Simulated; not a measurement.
All-electron atom: the polonium ion Po6+ in [Kr] 4d10 4f14 5s1 5p6 5d10 6s1 (not the ground configuration). Method: scalar-relativistic Kohn-Sham, r2SCAN, spin-polarised, spherical densities, finite nucleus; open shells are filled with parallel spins first (spin-orbit coupling, left out, can overturn this in heavy ions); meta-GGA in the generalised Kohn-Sham scheme; Fermi nuclear charge, rms radius 5.5628 fm; computed with a radial shooting solver on a logarithmic mesh with Libxc functionals.

Normalised radial functions P(r) = r R(r), r in bohr:

| r | 5p down | 5d down |
|---|---|---|
| 0.0022 | 0.0121 | 0.0001 |
| 0.002935 | 0.0192 | 0.0003 |
| 0.003914 | 0.0303 | 0.0005 |
| 0.005221 | 0.0475 | 0.0012 |
| 0.007019 | 0.0741 | 0.0025 |
| 0.009362 | 0.1117 | 0.0053 |
| 0.01249 | 0.1628 | 0.0111 |
| 0.01665 | 0.2260 | 0.0226 |
| 0.02221 | 0.2920 | 0.0446 |
| 0.02986 | 0.3381 | 0.0850 |
| 0.03983 | 0.3208 | 0.1493 |
| 0.05312 | 0.1952 | 0.2395 |
| 0.07085 | -0.0527 | 0.3381 |
| 0.0945 | -0.3436 | 0.3932 |
| 0.1271 | -0.4760 | 0.3174 |
| 0.1695 | -0.2324 | 0.0536 |
| 0.226 | 0.3137 | -0.3254 |
| 0.3015 | 0.6911 | -0.5690 |
| 0.4021 | 0.4028 | -0.4043 |
| 0.5363 | -0.4406 | 0.1687 |
| 0.721 | -1.1561 | 0.8201 |
| 0.9616 | -1.1755 | 1.0946 |
| 1.283 | -0.7101 | 0.9108 |
| 1.711 | -0.2603 | 0.5087 |
| 2.282 | -0.0532 | 0.1834 |
| 3.068 | -0.0048 | 0.0363 |
| 4.091 | -0.0002 | 0.0036 |
| 5.457 | 0.0000 | 0.0001 |

5p down: eigenvalue -184.00 eV, 3 radial nodes at r = 0.0672, 0.193, 0.466 bohr, <r> = 0.910 bohr, 90 % of the charge inside 1.30 bohr. 5d down: eigenvalue -106.92 eV, 2 radial nodes at r = 0.177, 0.499 bohr, <r> = 1.11 bohr, 90 % of the charge inside 1.62 bohr.

Run time: the calculation behind this took 0.51 s on one thread (processor not recorded).
